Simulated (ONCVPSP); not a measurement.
**Pseudopotential generation for einsteinium: ONCV, PBE, fully relativistic.**

* Element: einsteinium (Es)
* Generator: ONCVPSP 4.0.1
* Type: optimised norm-conserving Vanderbilt (ONCV)
* Functional: PBE
* Relativity: fully relativistic
* Frozen core: [Xe] 4f14
* Valence charge: 31
* Reference configuration: 5d10 5f11 6s2 6p6 7s2
* Partial waves: 6s+7s: rc 2.05 bohr, ncon 3, nbas 6, qcut 5.2 1/bohr, 2 projectors; 6p: rc 1.90 bohr, ncon 4, nbas 8, qcut 4.2 1/bohr, 3 projectors, debl 0.8 Ha; 5d: rc 1.10 bohr, ncon 4, nbas 9, qcut 15.8 1/bohr, 2 projectors, debl 1.2 Ha; 5f: rc 0.95 bohr, ncon 4, nbas 8, qcut 11.6 1/bohr, 1 projector
* Local potential: polynomial inside 0.85 bohr (lpopt 5, dvloc0 0 Ha)
* Core correction: Teter function, fcfact 3, rcfact 1.2

Open shells are filled in proportion to 2j + 1.

In the d channel the program set the typed energies aside and used -4.610, 0.250 Ha (j = l + 1/2; the other j can differ).

Calculated quality:

| Property | Result |
| --- | --- |
| Cutoffs needed | 190 Ha and 294 Ha (the cutoffs (Ha) at which the residual kinetic energy of the hardest occupied pseudo-wave falls to 1 and 0.1 mHa per electron) |
| Ghost test | ghosts flagged at negative energy: s at -524.4 eV, p3/2 at -151.8 eV, p1/2 at -78.8 eV; GHOST(+) flagged for s at 94.9 eV; a true bound ghost makes a file unfit for plane-wave use |
| Configuration tests | 1 of 4 tests not solved or not reliable |
| rms error of d²Exc/dni dnj | 5.47 mHa without and 4.38 mHa with the model core |

Generation and tests took about 11 s on one core of a shared server CPU.
